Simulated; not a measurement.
Removal energies from the polonium ion Po7+, [Xe] 4f14 5d(3/2: 4, 5/2: 5), by Delta-SCF beside the eigenvalue of the level emptied. Method: Dirac Kohn-Sham, PBE, spin-unpolarised, spherical densities, finite nucleus; Fermi nuclear charge, rms radius of each element as measured or else 0.836 A^(1/3) + 0.57 fm; computed with a radial shooting solver on a logarithmic mesh with Libxc functionals. Sub-shells are occupied by j as written (lower j first in brackets).

removed from                                       final configuration  Delta-SCF (eV)  -eigenvalue (eV)
5d5/2                                     [Xe] 4f14 5d(3/2: 4, 5/2: 4)          127.70            118.16
5d3/2                                     [Xe] 4f14 5d(3/2: 3, 5/2: 5)          131.73            122.01
5p3/2         [Kr] 4d10 4f14 5s2 5p(1/2: 2, 3/2: 3) 5d(3/2: 4, 5/2: 5)          198.56            187.68
5p1/2         [Kr] 4d10 4f14 5s2 5p(1/2: 1, 3/2: 4) 5d(3/2: 4, 5/2: 5)          227.01            215.44

Time and hardware: 5 timed runs behind this took 0.3 to 0.31 s of wall time each (median 0.3 s), on one thread (processor not recorded).
